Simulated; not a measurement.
Values are calculated unless marked as measured or tabulated.
All-electron atom: the tellurium ion Te39+ in [Ne] 3s2 4s1 (not the ground configuration).

Code: a radial shooting solver on a logarithmic mesh with Libxc functionals. Model: scalar-relativistic Kohn-Sham, PBE, spin-polarised, spherical densities, finite nucleus; open shells are filled with parallel spins first (spin-orbit coupling, left out, can overturn this in heavy ions); Fermi nuclear charge, rms radius 4.7423 fm.

Energy parts (eV):
| part | energy |
|---|---|
| total | -147152.227 |
| kinetic | 155701.533 |
| electron-nucleus | -317878.015 |
| Hartree | 17640.656 |
| exchange-correlation | -2616.400 |

Orbitals (lengths in bohr, moments of r in powers of bohr; r(90%) holds 90 % of the orbital's charge):
orbital  occ.  eigenvalue (eV)     <r^2>      <r^4>  r(90%)      <r>
1s up       1        -34112.56  0.001047  2.862e-06  0.0500  0.02780
1s down     1        -34111.61  0.001047  2.862e-06  0.0500  0.02780
2s up       1        -7198.381   0.01634  0.0004511   0.181   0.1179
2s down     1        -7197.384   0.01633  0.0004509   0.181   0.1179
2p up       3        -6729.828   0.01282  0.0003189   0.166   0.1027
2p down     3        -6728.911   0.01282  0.0003188   0.166   0.1027
3s up       1        -2875.025   0.09206    0.01234   0.412   0.2845
3s down     1        -2872.490   0.09194    0.01230   0.412   0.2843
3p up       0        -2729.752   0.08731    0.01150   0.407   0.2752
3p down     0        -2727.229   0.08719    0.01146   0.406   0.2750
3d up       0        -2566.137   0.06732   0.007452   0.367   0.2418
3d down     0        -2563.916   0.06722   0.007421   0.367   0.2417
4s up       1        -1533.528    0.3138     0.1346   0.742   0.5283
4s down     0        -1523.331    0.3126     0.1337   0.741   0.5272
4f up       0        -1366.877    0.2141    0.06781   0.636   0.4383
4f down     0        -1360.570    0.2119    0.06645   0.632   0.4361
5s up       0        -947.4535    0.8035     0.8566    1.17   0.8473

The highest occupied level is 4s up at -1533.5 eV. The configuration is held as typed, so some empty levels lie below it. Spin moment in Bohr magnetons: 1. The density falls to 0.001 e/bohr^3 at r = 1.11 bohr. The spin density at the nucleus is 1234 e/bohr^3 (1s 5, 2s -0, 3s -1, 4s 1231).

The calculation behind this needed 0.12 s of wall time on one thread (processor not recorded).
